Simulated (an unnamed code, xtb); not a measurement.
Species: BO2 (charge 0, doublet). SMILES: [O][B][O]

Atoms: B1, O2, O3. Bonds: B1-O2, B1-O3.

Optimised bond lengths (Å) and angles (degrees) at several levels: GFN1-xTB with xtb; GFN2-xTB with xtb; PBE/def2-TZVP with the unnamed code; PBE0/def2-TZVP with the unnamed code; MP2/def2-TZVP with the unnamed code.

| coordinate | GFN1-xTB | GFN2-xTB | PBE/def2-TZVP | PBE0/def2-TZVP | MP2/def2-TZVP |
|---|---|---|---|---|---|
| B1-O2 | 1.244 | 1.240 | 1.273 | … | 1.256 |
| O2-B1-O3 | 180.0 | 180.0 | 180.0 | … | 180.0 |

### Question
What belongs in the gaps?

### Answer

- B1-O2, PBE0/def2-TZVP: 1.260
- O2-B1-O3, PBE0/def2-TZVP: 180.0
